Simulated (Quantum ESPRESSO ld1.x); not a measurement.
The run below uses ld1.x (Quantum ESPRESSO 7.5).

```
 &input
    atom='Np',
    iswitch=1,
    rel=2,
    dft='PZ',
    config='[Rn] 5f4',
    rel_dist='average',
    verbosity='high',
    lsmall=.true.,
    prefix='ld1',
    max_out_wfc=37,
    file_charge='ld1.rho',
 /
```

Command: `OMP_NUM_THREADS=1 ld1.x < ld1.in > ld1.out`

Output:

```
     Program LD1 v.7.5 starts

     --------------------------- All-electron run ----------------------------

     dirac relativistic calculation

     atomic number is 93.00
     dft =PZ   lsd =0 sic =0 latt =0  beta=0.20 tr2=1.0E-14
     Exchange-correlation= PZ
                           (   1   1   0   0   0   0   0)
     mesh =2143 r(mesh) =  99.82319 a.u. xmin = -8.00 dx = 0.00800
     1 Ry =  13.60569312 eV, c = 137.03599908

     n l j   nl                  e(Ry)          e(Ha)          e(eV)
     Spin orbit split results
     1 0 0.5 1S 1( 2.00)   -8737.134121306   -4368.567060653-118874.7656289
     2 0 0.5 2S 1( 2.00)   -1639.944254620    -819.972127310 -22312.5782672
     2 1 0.5 2P 1( 2.00)   -1581.930796117    -790.965398059 -21523.2649538
     2 1 1.5 2P 1( 4.00)   -1285.145081729    -642.572540864 -17485.2896005
     3 0 0.5 3S 1( 2.00)    -416.718504240    -208.359252120  -5669.7440874
     3 1 0.5 3P 1( 2.00)    -390.375933374    -195.187966687  -5311.3351521
     3 1 1.5 3P 1( 4.00)    -321.801764264    -160.900882132  -4378.3360510
     4 0 0.5 4S 1( 2.00)    -108.121950621     -54.060975310  -1471.0740800
     4 1 0.5 4P 1( 2.00)     -96.233923027     -48.116961513  -1309.3292247
     4 1 1.5 4P 1( 4.00)     -78.237689380     -39.118844690  -1064.4779924
     3 2 1.5 3D 1( 4.00)    -280.279685891    -140.139842946  -3813.3993948
     3 2 2.5 3D 1( 6.00)    -266.449099301    -133.224549650  -3625.2246780
     5 0 0.5 5S 1( 2.00)     -25.543822436     -12.771911218   -347.5414093
     5 1 0.5 5P 1( 2.00)     -20.883970262     -10.441985131   -284.1408906
     5 1 1.5 5P 1( 4.00)     -16.538213091      -8.269106545   -225.0138521
     4 2 1.5 4D 1( 4.00)     -59.363051347     -29.681525674   -807.6754595
     4 2 2.5 4D 1( 6.00)     -56.065956168     -28.032978084   -762.8161943
     6 0 0.5 6S 1( 2.00)      -5.359919118      -2.679959559    -72.9254147
     5 2 1.5 5D 1( 4.00)      -9.733113091      -4.866556545   -132.4257498
     5 2 2.5 5D 1( 6.00)      -9.087731296      -4.543865648   -123.6448832
     4 3 2.5 4F 1( 6.00)     -31.222030558     -15.611015279   -424.7973664
     4 3 3.5 4F 1( 8.00)     -30.354530620     -15.177265310   -412.9944285
     6 1 0.5 6P 1( 2.00)      -3.992978419      -1.996489210    -54.3272390
     6 1 1.5 6P 1( 4.00)      -3.259715502      -1.629857751    -44.3506888
     5 3 2.5 5F 1( 1.71)      -2.033845073      -1.016922537    -27.6718719
     5 3 3.5 5F 1( 2.29)      -1.959824586      -0.979912293    -26.6647719
     Averaged results
     1 0     1S 1( 2.00)   -8737.134121306   -4368.567060653-118874.7656289
     2 0     2S 1( 2.00)   -1639.944254620    -819.972127310 -22312.5782672
     2 1     2P 1( 6.00)   -1384.073653192    -692.036826596 -18831.2813849
     3 0     3S 1( 2.00)    -416.718504240    -208.359252120  -5669.7440874
     3 1     3P 1( 6.00)    -344.659820634    -172.329910317  -4689.3357514
     4 0     4S 1( 2.00)    -108.121950621     -54.060975310  -1471.0740800
     4 1     4P 1( 6.00)     -84.236433929     -42.118216964  -1146.0950698
     3 2     3D 1(10.00)    -271.981333937    -135.990666968  -3700.4945647
     5 0     5S 1( 2.00)     -25.543822436     -12.771911218   -347.5414093
     5 1     5P 1( 6.00)     -17.986798815      -8.993399407   -244.7228649
     4 2     4D 1(10.00)     -57.384794240     -28.692397120   -780.7599004
     6 0     6S 1( 2.00)      -5.359919118      -2.679959559    -72.9254147
     5 2     5D 1(10.00)      -9.345884014      -4.672942007   -127.1572299
     4 3     4F 1(14.00)     -30.726316308     -15.363158154   -418.0528305
     6 1     6P 1( 6.00)      -3.504136475      -1.752068237    -47.6762055
     5 3     5F 1( 4.00)      -1.991547652      -0.995773826    -27.0963862

     final scf error:  5.2E-15 reached in  34 iterations

     Etot =  -57727.190283 Ry,  -28863.595141 Ha, -785418.435842 eV

     Ekin =   71263.387657 Ry,   35631.693829 Ha,  969587.783372 eV
     Encl = -149384.303432 Ry,  -74692.151716 Ha,-2032476.989892 eV
     Eh   =   21340.162269 Ry,   10670.081134 Ha,  290347.699023 eV
     Exc  =    -946.436777 Ry,    -473.218388 Ha,  -12876.928344 eV

     normalization and overlap integrals

     s(1S/1S) =  1.000000  <r> =   0.0134  <r2> =    0.0003  r(max) =   0.0079
     LC norm =  0.86914480 + SC norm =  0.13085520 =  1.00000000
     s(1S/2S) = -0.000000
     s(1S/3S) = -0.000000
     s(1S/4S) =  0.000000
     s(1S/5S) =  0.000000
     s(1S/6S) =  0.000000
     s(2S/2S) =  1.000000  <r> =   0.0556  <r2> =    0.0037  r(max) =   0.0476
     LC norm =  0.96910725 + SC norm =  0.03089275 =  1.00000000
     s(2S/3S) =  0.000000
     s(2S/4S) = -0.000000
     s(2S/5S) =  0.000000
     s(2S/6S) =  0.000000
     s(2P/2P) =  1.000000  <r> =   0.0449  <r2> =    0.0026  r(max) =   0.0346
     LC norm =  0.96898582 + SC norm =  0.03101418 =  1.00000000
     s(2P/3P) =  0.000000
     s(2P/4P) =  0.000000
     s(2P/5P) =  0.000000
     s(2P/6P) =  0.000000
     s(2P/2P) =  1.000000  <r> =   0.0553  <r2> =    0.0037  r(max) =   0.0429
     LC norm =  0.97390494 + SC norm =  0.02609506 =  1.00000000
     s(2P/3P) =  0.000000
     s(2P/4P) =  0.000000
     s(2P/5P) =  0.000000
     s(2P/6P) =  0.000000
     s(3S/3S) =  1.000000  <r> =   0.1448  <r2> =    0.0242  r(max) =   0.1347
     LC norm =  0.98938549 + SC norm =  0.01061451 =  1.00000000
     s(3S/4S) =  0.000000
     s(3S/5S) =  0.000000
     s(3S/6S) =  0.000000
     s(3P/3P) =  1.000000  <r> =   0.1360  <r2> =    0.0217  r(max) =   0.1254
     LC norm =  0.98943055 + SC norm =  0.01056945 =  1.00000000
     s(3P/4P) =  0.000000
     s(3P/5P) =  0.000000
     s(3P/6P) =  0.000000
     s(3P/3P) =  1.000000  <r> =   0.1546  <r2> =    0.0278  r(max) =   0.1425
     LC norm =  0.99088175 + SC norm =  0.00911825 =  1.00000000
     s(3P/4P) =  0.000000
     s(3P/5P) =  0.000000
     s(3P/6P) =  0.000000
     s(4S/4S) =  1.000000  <r> =   0.3145  <r2> =    0.1118  r(max) =   0.2998
     LC norm =  0.99612989 + SC norm =  0.00387011 =  1.00000000
     s(4S/5S) =  0.000000
     s(4S/6S) =  0.000000
     s(4P/4P) =  1.000000  <r> =   0.3127  <r2> =    0.1114  r(max) =   0.2951
     LC norm =  0.99623145 + SC norm =  0.00376855 =  1.00000000
     s(4P/5P) =  0.000000
     s(4P/6P) =  0.000000
     s(4P/4P) =  1.000000  <r> =   0.3496  <r2> =    0.1389  r(max) =   0.3300
     LC norm =  0.99679587 + SC norm =  0.00320413 =  1.00000000
     s(4P/5P) =  0.000000
     s(4P/6P) =  0.000000
     s(3D/3D) =  1.000000  <r> =   0.1332  <r2> =    0.0208  r(max) =   0.1103
     LC norm =  0.99098321 + SC norm =  0.00901679 =  1.00000000
     s(3D/4D) =  0.000000
     s(3D/5D) =  0.000000
     s(3D/3D) =  1.000000  <r> =   0.1387  <r2> =    0.0224  r(max) =   0.1148
     LC norm =  0.99134300 + SC norm =  0.00865700 =  1.00000000
     s(3D/4D) =  0.000000
     s(3D/5D) = -0.000000
     s(5S/5S) =  1.000000  <r> =   0.6529  <r2> =    0.4768  r(max) =   0.6209
     LC norm =  0.99873656 + SC norm =  0.00126344 =  1.00000000
     s(5S/6S) =  0.000000
     s(5P/5P) =  1.000000  <r> =   0.6784  <r2> =    0.5170  r(max) =   0.6360
     LC norm =  0.99883314 + SC norm =  0.00116686 =  1.00000000
     s(5P/6P) =  0.000000
     s(5P/5P) =  1.000000  <r> =   0.7582  <r2> =    0.6454  r(max) =   0.7113
     LC norm =  0.99902973 + SC norm =  0.00097027 =  1.00000000
     s(5P/6P) =  0.000000
     s(4D/4D) =  1.000000  <r> =   0.3458  <r2> =    0.1378  r(max) =   0.3171
     LC norm =  0.99700277 + SC norm =  0.00299723 =  1.00000000
     s(4D/5D) =  0.000000
     s(4D/4D) =  1.000000  <r> =   0.3568  <r2> =    0.1465  r(max) =   0.3274
     LC norm =  0.99713802 + SC norm =  0.00286198 =  1.00000000
     s(4D/5D) = -0.000000
     s(6S/6S) =  1.000000  <r> =   1.4324  <r2> =    2.2894  r(max) =   1.3171
     LC norm =  0.99968937 + SC norm =  0.00031063 =  1.00000000
     s(5D/5D) =  1.000000  <r> =   0.8466  <r2> =    0.8143  r(max) =   0.7644
     LC norm =  0.99922573 + SC norm =  0.00077427 =  1.00000000
     s(5D/5D) =  1.000000  <r> =   0.8748  <r2> =    0.8694  r(max) =   0.7893
     LC norm =  0.99926898 + SC norm =  0.00073102 =  1.00000000
     s(4F/4F) =  1.000000  <r> =   0.3449  <r2> =    0.1392  r(max) =   0.2790
     LC norm =  0.99747810 + SC norm =  0.00252190 =  1.00000000
     s(4F/5F) =  0.000000
     s(4F/4F) =  1.000000  <r> =   0.3503  <r2> =    0.1435  r(max) =   0.2835
     LC norm =  0.99753321 + SC norm =  0.00246679 =  1.00000000
     s(4F/5F) = -0.000000
     s(6P/6P) =  1.000000  <r> =   1.5910  <r2> =    2.8371  r(max) =   1.4382
     LC norm =  0.99974945 + SC norm =  0.00025055 =  1.00000000
     s(6P/6P) =  1.000000  <r> =   1.8106  <r2> =    3.6706  r(max) =   1.6216
     LC norm =  0.99980594 + SC norm =  0.00019406 =  1.00000000
     s(5F/5F) =  1.000000  <r> =   1.3349  <r2> =    2.1573  r(max) =   1.0115
     LC norm =  0.99966133 + SC norm =  0.00033867 =  1.00000000
     s(5F/5F) =  1.000000  <r> =   1.3684  <r2> =    2.2702  r(max) =   1.0278
     LC norm =  0.99967608 + SC norm =  0.00032392 =  1.00000000

     LC charge = 89.23168062 + SC charge =  0.76831938 = 90.00000000

     ------------------------ End of All-electron run ------------------------
```

Run on one thread of a shared host, so times are rough (Intel(R) Xeon(R) Processor @ 2.60GHz): 0.66 s of CPU time, 1.2 s wall, 34 iterations on 2143 mesh points.
